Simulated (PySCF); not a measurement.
Here is a job for PySCF.
```python
from pyscf import gto, scf, dft

mol = gto.M(
    atom='''
C    -1.24187033    0.00174507   -0.18325915
C     0.09492014    0.16223216    0.45756215
C     1.32427201   -0.13788396   -0.19693494
H    -1.81105722   -0.80351350    0.29391188
H    -1.83605872    0.91280135   -0.07560257
H    -1.13833454   -0.23077502   -1.24019219
H     0.09538128    0.48565822    1.49211885
H     1.86967721    0.60755469   -0.75717094
H     1.75646099   -1.12828528   -0.17727343
''',
    basis='6-311g**',
    spin=2,
    verbose=4,
)

mf = dft.UKS(mol)
mf.xc = 'b3lyp'
mf.kernel()
```

### Question
Predict the dipole moment from PySCF with B3LYP/6-311G**.

### Answer
0.25 D

### Question
Give the total energy at the level B3LYP/6-311G**.

### Answer
-117.8398 Eh

### Question
What is the computed HOMO energy (B3LYP/6-311G**)?

### Answer
-5.12 eV

These values belong to the state on which the SCF converged, which isn't shown to be the lowest.

### Question
Roughly what does it cost on one core?

### Answer
around 12 core-seconds (rough).
